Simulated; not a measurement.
Species: the radium ion Ra3+. Configuration: [Hg] 6p5.

Calculated with a radial shooting solver on a logarithmic mesh with Libxc functionals: non-relativistic Kohn-Sham, PBE, spin-polarised, spherical densities, point nucleus; open shells are filled with parallel spins first (spin-orbit coupling, left out, can overturn this in heavy ions); relativity is left out, which matters for an element this heavy.

Energy parts (eV):
| part | energy |
|---|---|
| total | -628486.14 |
| kinetic | 628354.20 |
| electron-nucleus | -1489983.21 |
| Hartree | 244151.30 |
| exchange-correlation | -11008.43 |

Orbitals (lengths in bohr, moments of r in powers of bohr):
| orbital | occ. | eigenvalue (eV) | <r> |
|---|---|---|---|
| 1s up | 1 | -91585.63 | 0.01719 |
| 1s down | 1 | -91585.60 | 0.01719 |
| 2s up | 1 | -15734.77 | 0.07207 |
| 2s down | 1 | -15734.76 | 0.07207 |
| 2p up | 3 | -15197.55 | 0.06081 |
| 2p down | 3 | -15197.53 | 0.06081 |
| 3s up | 1 | -3906.323 | 0.1801 |
| 3s down | 1 | -3906.305 | 0.1801 |
| 3p up | 3 | -3646.428 | 0.1711 |
| 3p down | 3 | -3646.406 | 0.1711 |
| 3d up | 5 | -3161.096 | 0.1485 |
| 3d down | 5 | -3161.075 | 0.1485 |
| 4s up | 1 | -964.1954 | 0.3880 |
| 4s down | 1 | -964.1621 | 0.3880 |
| 4p up | 3 | -846.5157 | 0.3885 |
| 4p down | 3 | -846.4796 | 0.3885 |
| 4d up | 5 | -627.8972 | 0.3873 |
| 4d down | 5 | -627.8592 | 0.3873 |
| 4f up | 7 | -327.3341 | 0.3805 |
| 4f down | 7 | -327.2948 | 0.3805 |
| 5s up | 1 | -217.6871 | 0.8203 |
| 5s down | 1 | -217.5990 | 0.8203 |
| 5p up | 3 | -174.2388 | 0.8621 |
| 5p down | 3 | -174.1475 | 0.8619 |
| 5d up | 5 | -99.8263 | 0.9833 |
| 5d down | 5 | -99.6928 | 0.9820 |
| 6s up | 1 | -50.6006 | 1.838 |
| 6s down | 1 | -49.8577 | 1.837 |
| 6p up | 3 | -38.7584 | 2.049 |
| 6p down | 2 | -37.9976 | 2.053 |

The highest occupied level is 6p down at -37.998 eV. Virial ratio -V/T = 2.00021. The spin density at the nucleus is -0.4833 e/bohr^3 (1s -0.0847, 2s 0.0127, 3s 0.0220, 4s -0.0012, 5s 0.0652, 6s -0.4973). The density falls to 0.001 e/bohr^3 at r = 3.81 bohr. The electron density at the nucleus is 4.911e+05 e/bohr^3. For comparison, the ionisation energy in NIST's Atomic Spectra Database is 41 eV (theoretical). In exact Kohn-Sham theory the highest level is minus the ionisation energy, but local and semilocal functionals leave it too shallow, through self-interaction and a potential that decays too fast; potentials with the right tail come closer.

The run behind this took 0.27 s (wall time) on one thread (processor not recorded).
